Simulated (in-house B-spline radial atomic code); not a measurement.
Successive ionisation energies of thorium; each step leads to the configuration of the next row (after the last: [Kr] 4d10 4f13). NIST's values go from ground level to ground level; the uncertainty of those that are theory runs from under 0.1 % in few-electron ions to several per cent in heavy many-electron ones. Computed with a B-spline radial code for spherical atoms: non-relativistic Hartree-Fock, average of the configuration, point nuclei.

This level leaves out relativity, spin-orbit splitting included, which matters for heavy ions.

| ion | configuration | ionisation energy (eV) | tabulated value (eV) | tabulated kind | computed minus tabulated (eV) | highest orbital | largest mean radius (bohr) |
| --- | --- | --- | --- | --- | --- | --- | --- |
| Th18+ | [Xe] 4f14 5d4 | 422.0 | 424 | tabulated theory | -2.0 | 5d | 0.83507 |
| Th19+ | [Xe] 4f14 5d3 | ? | ? | tabulated theory | ? | ? | ? |
| Th20+ | [Xe] 4f14 5d2 | 476.9 | 480 | tabulated theory | -3.1 | 5d | 0.81778 |
| Th21+ | [Xe] 4f14 5d1 | ? | ? | tabulated theory | ? | ? | ? |
| Th22+ | [Xe] 4f14 | 624.5 | 650 | tabulated theory | -25.5 | 5p | 0.75695 |
| Th23+ | [Kr] 4d10 4f14 5s2 5p5 | 654.4 | 680 | tabulated theory | -25.6 | 5p | 0.75086 |
| Th24+ | [Kr] 4d10 4f14 5s2 5p4 | 684.7 | 720 | tabulated theory | -35.3 | 5p | 0.74533 |
| Th25+ | [Kr] 4d10 4f14 5s2 5p3 | 715.2 | 750 | tabulated theory | -34.8 | 5p | 0.73992 |
| Th26+ | [Kr] 4d10 4f14 5s2 5p2 | 746.1 | 830 | tabulated theory | -83.9 | 5p | 0.73463 |
| Th27+ | [Kr] 4d10 4f14 5s2 5p1 | ? | ? | tabulated theory | ? | ? | ? |
| Th28+ | [Kr] 4d10 4f14 5s2 | 856.0 | 970 | tabulated theory | -114.0 | 5s | 0.70968 |
| Th29+ | [Kr] 4d10 4f14 5s1 | 890.0 | 1010 | tabulated theory | -120.0 | 5s | 0.7047 |
| Th30+ | [Kr] 4d10 4f14 | 1175.8 | 1090 | tabulated theory | 85.8 | 4f | 0.37081 |

Q: Fill in the row of Th19+.

A: ionisation energy (eV): 449.2; tabulated value (eV): 451; computed minus tabulated (eV): -1.8; highest orbital: 5d; largest mean radius (bohr): 0.82629.

Q: Fill in the row of Th21+.

A: ionisation energy (eV): 505.0; tabulated value (eV): 508; computed minus tabulated (eV): -3.0; highest orbital: 5d; largest mean radius (bohr): 0.80954.

Q: Fill in the row of Th27+.

A: ionisation energy (eV): 777.3; tabulated value (eV): 870; computed minus tabulated (eV): -92.7; highest orbital: 5p; largest mean radius (bohr): 0.72945.

Run times: 14 timed runs behind this needed 0.07 to 0.13 s of wall time each (median 0.1 s), on one thread (processor not recorded).
